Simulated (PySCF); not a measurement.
Species: C3H6Si.
SMILES with atom numbers: `[CH:1]#[C:2][CH2:3][SiH3:4]` (hydrogens: H5 on C1; H6, H7 on C3; H8, H9, H10 on Si4)

Theory: PySCF, PBE0-D3(BJ)/def2-SVP geometry optimisation, gas phase.

Question: List the bond lengths and angles at this level.

Answer: 
```
                   bond  length (bohr)
                  C1≡C2          2.290
                  C2–C3          2.739
                 C3–Si4          3.594
                  C1–H5          2.030
           C3–H6, C3–H7          2.085
Si4–H8, Si4–H9, Si4–H10          2.821
```

Bonds in one row agree within 0.02 bohr and their mean is given. A selection of angles:
```
    angle  degrees
 C2–C1–H5    179.2
 C1–C2–C3    177.5
C2–C3–Si4    111.6
 C2–C3–H6    110.7
Si4–C3–H6    108.4
Si4–C3–H7    108.5
 H6–C3–H7    106.7
C3–Si4–H8    109.1
H8–Si4–H9    109.4
```

The C–C distances run from 1.212 Å (C1≡C2, drawn triple) to 1.450 Å (C2–C3, drawn single), a spread of 0.238 Å. The 4 heavy atoms lie in one plane (0.001 Å rms). Si4 (SiH3 silicon) is tetrahedral (angles from 109.1° to 109.8°).

Point group: Cs (tolerance 0.08 Å). Not checked by PBE0-D3(BJ)/def2-SVP frequencies.

Cost: the PBE0-D3(BJ)/def2-SVP geometry optimisation behind this (10 atoms in its input) took 12 s on one thread of Intel Xeon 6975P-C, with a peak memory of 0.38 GiB. The host was shared, so the time is rough.
